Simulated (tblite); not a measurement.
Compound: CH8Cl2Si4.
Numbering: `[CH3:1][Si@H:2]1[Si@H:3]([Cl:4])[SiH2:5][Si@@H:6]1[Cl:7]` (hydrogens: H8, H9, H10 on C1; H11 on Si2; H12 on Si3; H13, H14 on Si5; H15 on Si6)

Computed with GFN2-xTB (tblite), gas phase: L-BFGS steps from a force-field or distance-geometry start until the largest atomic force falls under 0.01 eV/Å.

Step 67: E = -605.8476 eV
```
atom  x, y, z in Å  |  force x, y, z in eV/Å
C1      2.0652   -0.7281    0.9979    0.003   0.023  -0.002
Si2     1.0551   -0.2139   -0.5412   -0.009  -0.023   0.050
Si3    -1.0303   -1.3743   -0.4936    0.043   0.023   0.036
Cl4    -1.6394   -2.2144   -2.2559   -0.004  -0.002  -0.034
Si5    -2.1672    0.6330    0.0688    0.012  -0.048   0.027
Si6    -0.1370    1.8172   -0.2079    0.024   0.019  -0.032
Cl7    -0.1532    2.9597   -1.9175   -0.008   0.007   0.000
H8      1.4126   -1.1252    1.7686   -0.026  -0.024   0.005
H9      2.7935   -1.4962    0.7562   -0.020  -0.010   0.025
H10     2.6047    0.1018    1.4421    0.035   0.039  -0.064
H11     1.9976   -0.2903   -1.6705    0.018  -0.026  -0.027
H12    -1.1116   -2.5054    0.4428   -0.033  -0.017  -0.019
H13    -3.3736    1.0170   -0.6684   -0.009   0.017  -0.052
H14    -2.6306    0.6360    1.4621   -0.007   0.002   0.054
H15     0.3098    2.7912    0.7946   -0.018   0.021   0.034
```

Step 68: E = -605.8490 eV
```
atom  x, y, z in Å  |  force x, y, z in eV/Å
C1      2.0587   -0.7255    1.0027    0.007  -0.012   0.028
Si2     1.0577   -0.2132   -0.5425   -0.007  -0.022   0.040
Si3    -1.0268   -1.3748   -0.4990    0.035   0.004   0.028
Cl4    -1.6464   -2.1949   -2.2698    0.008   0.007  -0.008
Si5    -2.1625    0.6297    0.0783    0.023  -0.053   0.014
Si6    -0.1353    1.8167   -0.2109    0.024   0.021  -0.026
Cl7    -0.1603    2.9464   -1.9289   -0.010   0.010   0.000
H8      1.3973   -1.1026    1.7783    0.013  -0.003  -0.032
H9      2.7746   -1.5100    0.7707   -0.050   0.023   0.036
H10     2.6125    0.1010    1.4371    0.025   0.019  -0.069
H11     2.0054   -0.2860   -1.6676    0.020  -0.030  -0.023
H12    -1.1011   -2.5168    0.4262   -0.038  -0.007  -0.031
H13    -3.3730    1.0099   -0.6531   -0.020   0.023  -0.057
H14    -2.6195    0.6301    1.4729   -0.008   0.001   0.067
H15     0.3141    2.7979    0.7836   -0.021   0.020   0.032
```

Step 69: E = -605.8497 eV
```
atom  x, y, z in Å  |  force x, y, z in eV/Å
C1      2.0360   -0.7177    1.0235    0.085  -0.085   0.126
Si2     1.0695   -0.2114   -0.5457    0.022  -0.028  -0.003
Si3    -1.0152   -1.3756   -0.5231    0.018  -0.051   0.028
Cl4    -1.6744   -2.1240   -2.3184    0.046   0.020   0.056
Si5    -2.1472    0.6171    0.1083   -0.017  -0.042   0.016
Si6    -0.1292    1.8138   -0.2246    0.013   0.060  -0.011
Cl7    -0.1957    2.9030   -1.9710   -0.007  -0.001   0.024
H8      1.3446   -1.0205    1.8145    0.173   0.071  -0.163
H9      2.7032   -1.5616    0.8267   -0.175   0.189   0.080
H10     2.6476    0.0946    1.4199   -0.100  -0.145  -0.102
H11     2.0437   -0.2716   -1.6521   -0.003  -0.040   0.013
H12    -1.0653   -2.5537    0.3621   -0.052   0.030  -0.070
H13    -3.3797    0.9869   -0.5975    0.023   0.016  -0.021
H14    -2.5724    0.6056    1.5160    0.009   0.000   0.016
H15     0.3300    2.8230    0.7393   -0.035   0.006   0.013
```

Step 70: E = -605.8519 eV
```
atom  x, y, z in Å  |  force x, y, z in eV/Å
C1      2.0465   -0.7198    1.0135    0.013  -0.044   0.043
Si2     1.0638   -0.2136   -0.5442    0.001  -0.015   0.003
Si3    -1.0196   -1.3761   -0.5100    0.021  -0.023   0.025
Cl4    -1.6613   -2.1528   -2.2960    0.027   0.013   0.023
Si5    -2.1534    0.6214    0.0978    0.012  -0.036  -0.001
Si6    -0.1301    1.8143   -0.2172    0.007   0.034  -0.006
Cl7    -0.1763    2.9204   -1.9509   -0.010   0.009   0.006
H8      1.3692   -1.0559    1.7965    0.055   0.029  -0.053
H9      2.7344   -1.5360    0.8032   -0.065   0.045   0.035
H10     2.6310    0.0983    1.4247   -0.003  -0.009  -0.058
H11     2.0217   -0.2787   -1.6625    0.015  -0.038  -0.004
H12    -1.0817   -2.5397    0.3902   -0.044   0.005  -0.045
H13    -3.3720    0.9960   -0.6261   -0.002   0.019  -0.035
H14    -2.5981    0.6186    1.4973   -0.001  -0.001   0.048
H15     0.3215    2.8116    0.7617   -0.026   0.011   0.019
```

Question: Estimate the geometry and energy of step 71. (The exact step hangs on the optimiser's Hessian estimate; all steps are aligned on step 70, rigid shifts and turns removed.)

Answer: E = -605.8529 eV, largest force 0.062 eV/Å
```
atom  x, y, z in Å  |  force x, y, z in eV/Å
C1      2.0438   -0.7179    1.0156    0.010  -0.033   0.022
Si2     1.0649   -0.2145   -0.5446    0.001  -0.008  -0.008
Si3    -1.0177   -1.3771   -0.5111    0.016  -0.022   0.025
Cl4    -1.6644   -2.1417   -2.3008    0.029   0.011   0.022
Si5    -2.1514    0.6185    0.1032    0.014  -0.024  -0.005
Si6    -0.1280    1.8135   -0.2176   -0.005   0.034   0.002
Cl7    -0.1783    2.9141   -1.9548   -0.011   0.010   0.007
H8      1.3643   -1.0445    1.7993    0.038   0.030  -0.026
H9      2.7246   -1.5401    0.8114   -0.040   0.018   0.021
H10     2.6352    0.0980    1.4201   -0.002   0.002  -0.045
H11     2.0236   -0.2780   -1.6627    0.015  -0.040   0.001
H12    -1.0782   -2.5463    0.3813   -0.045   0.003  -0.042
H13    -3.3697    0.9923   -0.6226    0.004   0.016  -0.027
H14    -2.5958    0.6171    1.5032    0.001  -0.002   0.039
H15     0.3226    2.8148    0.7581   -0.027   0.006   0.014
```

The energy changes by -0.0010 eV. The first-order estimate −F·Δx gives -0.0012 eV and the mean of the old and new forces, exact on a quadratic surface, -0.0010 eV. The step makes an angle of 78° with the force vector and moves no atom by more than 0.013 Å.

What follows is the cost of the whole relaxation. The run took 1.7 s on one thread of an Arm Neoverse V2, on a shared host.
